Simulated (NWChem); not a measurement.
C2H6O2Si; SMILES O[C@H]1CO[SiH2]1

```xyz
11

O      0.2672    -1.9418     0.3340
C      0.0252    -0.8081    -0.4953
C     -1.2960    -0.1098    -0.0669
O     -0.8403     1.2301     0.2867
Si     0.7831     0.8849    -0.0119
H      1.1580    -2.2711     0.1401
H      0.0194    -1.0843    -1.5593
H     -2.0447    -0.0418    -0.8639
H     -1.7285    -0.6125     0.8047
H      1.3994     1.7509    -1.0588
H      1.6729     0.8887     1.1836
```
Atoms are numbered in this order, from 1.

All runs: NWChem. Pople sets run with spherical d functions. The geometry was optimised at B3LYP/6-31G* (spherical d). B3LYP is NWChem's, with the RPA form of VWN correlation. Level: B3LYP/6-31G* with SMD (1 M gas to 1 M solution), gas-phase geometry. Reactions with the solvent are ignored.

For solvent toluene:

| Item | Result |
|---|---|
| solvation free energy (kcal/mol) | -4.1 |
| cavity-dispersion-structure term (kcal/mol) | -1.6 |
| dipole in solution (D) | 2.83 |

### Question
How do the values read with solvent water instead?

### Answer
The solvation free energy (kcal/mol) is -7.0 and the cavity-dispersion-structure term (kcal/mol) is 2.8. The dipole in solution (D) is 3.42.
